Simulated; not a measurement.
Species: neutral calcium. Configuration: [Ar] 4s2. Calculated with a radial shooting solver on a logarithmic mesh with Libxc functionals: Dirac Kohn-Sham, BLYP, spin-unpolarised, spherical densities, point nucleus.

Unscreened Slater integrals over Kohn-Sham orbitals (hartree). Large and small components are both included. Empty in this configuration: 3d3/2.

\begin{tabular}{lr}
integral & value \\ \hline
F0(4s1/2,4s1/2) & 0.22605 \\
F0(4s1/2,3p3/2) & 0.29245 \\
G1(4s1/2,3p3/2) & 0.017972 \\
F0(4s1/2,3p1/2) & 0.29261 \\
G1(4s1/2,3p1/2) & 0.017786 \\
F0(4s1/2,3s1/2) & 0.29470 \\
G0(4s1/2,3s1/2) & 0.011988 \\
F0(4s1/2,3d3/2) & 0.26758 \\
G2(4s1/2,3d3/2) & 0.066076 \\
F0(3p3/2,3p3/2) & 0.70956 \\
F2(3p3/2,3p3/2) & 0.35478 \\
F0(3p3/2,3p1/2) & 0.71182 \\
G2(3p3/2,3p1/2) & 0.35580 \\
F0(3p3/2,3s1/2) & 0.74224 \\
G1(3p3/2,3s1/2) & 0.49142 \\
F0(3p3/2,3d3/2) & 0.51595 \\
F2(3p3/2,3d3/2) & 0.21973 \\
G1(3p3/2,3d3/2) & 0.26908 \\
G3(3p3/2,3d3/2) & 0.15816 \\
F0(3p1/2,3p1/2) & 0.71411 \\
F0(3p1/2,3s1/2) & 0.74481 \\
G1(3p1/2,3s1/2) & 0.49346 \\
F0(3p1/2,3d3/2) & 0.51704 \\
G1(3p1/2,3d3/2) & 0.26901 \\
F0(3s1/2,3s1/2) & 0.77965 \\
F0(3s1/2,3d3/2) & 0.53212 \\
G2(3s1/2,3d3/2) & 0.19449 \\
F0(3d3/2,3d3/2) & 0.40750 \\
F2(3d3/2,3d3/2) & 0.17297 \\
\end{tabular}

The run behind this took 0.12 s of wall time on one thread of Arm Neoverse N1. The host was shared with other jobs.
